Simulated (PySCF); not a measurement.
Compound: trimethyl phosphate, C3H9O4P.
Bonds: C1–O2, O2–P3, P3–O4 (double), P3–O5, O5–C6, P3–O7, O7–C8. Hydrogens: H9, H10, H11 on C1; H12, H13, H14 on C6; H15, H16, H17 on C8.

Computed by this run: PBE0-D3(BJ)/def2-SVP geometry optimisation, gas phase in PySCF; density fitting, grid level 1; the optimiser is geomeTRIC in internal coordinates, started from a GFN2-xTB structure.

Step 0: E = -20709.0270 eV
```
atom  x, y, z in Å  |  force x, y, z in eV/Å
C1      2.3191   -1.1228    0.0569   -0.255  -0.079  -0.133
O2      1.0088   -1.0376   -0.4796    0.025  -0.061  -0.075
P3      0.0016    0.0039    0.1858   -0.033  -0.047  -0.741
O4      0.0610    0.1005    1.6471    0.051   0.069   1.012
O5     -1.4054   -0.4358   -0.4216   -0.068  -0.002  -0.074
C6     -2.1290   -1.4502    0.2562    0.054   0.239  -0.167
O7      0.3163    1.3502   -0.6086    0.027   0.031  -0.081
C8     -0.2000    2.5605   -0.0785    0.177  -0.181  -0.143
H9      2.9644   -0.3755   -0.4070    0.240   0.211  -0.168
H10     2.2956   -0.9617    1.1362    0.046  -0.002   0.318
H11     2.6894   -2.1231   -0.1664    0.168  -0.227  -0.032
H12    -1.8054   -2.4349   -0.0842    0.063  -0.327  -0.127
H13    -3.1821   -1.3029    0.0172   -0.280  -0.036  -0.023
H14    -1.9717   -1.3694    1.3333   -0.027   0.003   0.320
H15    -0.2014    2.5224    1.0123    0.016   0.067   0.316
H16     0.4491    3.3637   -0.4264    0.114   0.255  -0.061
H17    -1.2173    2.7250   -0.4364   -0.320   0.088  -0.139
```

Question: Estimate the geometry and energy of step 1. (The exact step hangs on the optimiser's Hessian estimate; all steps are aligned on step 0, rigid shifts and turns removed.)

Answer: E = -20709.0646 eV, largest force 0.119 eV/Å
```
atom  x, y, z in Å  |  force x, y, z in eV/Å
C1      2.3391   -1.1354    0.0438    0.030   0.018   0.027
O2      1.0084   -1.0370   -0.4368   -0.010  -0.009   0.004
P3      0.0040    0.0072    0.2427   -0.001   0.002   0.092
O4      0.0674    0.1032    1.7194    0.003  -0.001  -0.119
O5     -1.4065   -0.4289   -0.3746    0.000   0.010   0.007
C6     -2.1513   -1.4639    0.2462    0.003  -0.032   0.026
O7      0.3205    1.3518   -0.5644    0.004   0.000   0.013
C8     -0.2000    2.5849   -0.0945   -0.030   0.013   0.025
H9      2.9796   -0.3767   -0.4353   -0.032  -0.020   0.006
H10     2.3683   -1.0006    1.1368    0.005  -0.007  -0.024
H11     2.7121   -2.1363   -0.2126   -0.020   0.022  -0.007
H12    -1.8178   -2.4499   -0.1173   -0.002   0.038   0.004
H13    -3.2071   -1.3195   -0.0204    0.030   0.006  -0.006
H14    -2.0394   -1.4210    1.3413   -0.008  -0.002  -0.023
H15    -0.2134    2.6063    1.0068    0.002   0.009  -0.024
H16     0.4515    3.3862   -0.4689   -0.009  -0.030  -0.006
H17    -1.2224    2.7418   -0.4758    0.035  -0.017   0.004
```

The energy changes by -0.0376 eV. The first-order estimate −F·Δx gives -0.0758 eV and the mean of the old and new forces, exact on a quadratic surface, -0.0361 eV. The step makes an angle of 78° with the force vector and moves no atom by more than 0.085 Å.

The cost below is that of the whole optimisation. Time: 74 s wall; peak memory 0.65 GiB. Hardware: one thread, Arm Neoverse V2 (aarch64), on a shared host.
